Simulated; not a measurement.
Results of a calculation; reference values are marked as such.
Es18+, 81 electrons, occupied as [Hg] 5f1 (the NIST ground configuration). Level of theory: scalar-relativistic Kohn-Sham, r2SCAN, spin-polarised, spherical densities, finite nucleus; open shells are filled with parallel spins first (spin-orbit coupling, left out, can overturn this in heavy ions); meta-GGA in the generalised Kohn-Sham scheme; Fermi nuclear charge, rms radius 5.85 fm (estimated from 0.836 A^(1/3) + 0.57 fm) (a radial shooting solver on a logarithmic mesh with Libxc functionals).

Radial electron density D(r) = 4 pi r^2 rho(r):

| r (bohr) | D(r) (e/bohr) | spin D(r) |
|---|---|---|
| 0.000509 | 14.03 | -0.0000300 |
| 0.0006734 | 20.14 | -0.0000428 |
| 0.000891 | 28.54 | -0.0000600 |
| 0.00117 | 39.43 | -0.0000819 |
| 0.001547 | 53.92 | -0.000110 |
| 0.002048 | 71.85 | -0.000144 |
| 0.002709 | 92.59 | -0.000181 |
| 0.003556 | 113.6 | -0.000218 |
| 0.004705 | 132.8 | -0.000255 |
| 0.006225 | 144.9 | -0.000300 |
| 0.008237 | 145.9 | -0.000388 |
| 0.01081 | 137.3 | -0.000587 |
| 0.01431 | 127.9 | -0.00102 |
| 0.01893 | 133.9 | -0.00173 |
| 0.02504 | 162.5 | -0.00246 |
| 0.03287 | 193.6 | -0.00254 |
| 0.04349 | 194.2 | -0.00111 |
| 0.05755 | 165.5 | 0.00411 |
| 0.07614 | 163.6 | 0.0261 |
| 0.09995 | 192.1 | 0.101 |
| 0.1322 | 172.3 | 0.273 |
| 0.175 | 124.5 | 0.473 |
| 0.2315 | 138.2 | 0.462 |
| 0.3063 | 129.4 | 0.136 |
| 0.4021 | 71.29 | 0.0203 |
| 0.532 | 48.33 | 0.724 |
| 0.7039 | 38.62 | 1.56 |
| 0.9314 | 17.84 | 1.27 |
| 1.222 | 5.007 | 0.452 |
| 1.617 | 0.6548 | 0.0571 |
| 2.14 | 0.02448 | 0.00196 |
| 2.832 | 0.0001538 | 0.0000124 |

D(r) has 4 maxima, at r = 0.00731, 0.0380, 0.107, 0.261 bohr, and minima at 0.0154, 0.0670, 0.187 bohr, inside which lie 1.82, 10.73, 30.11 electrons.

Cost: the calculation behind this took 0.37 s of wall time on one thread (processor not recorded).
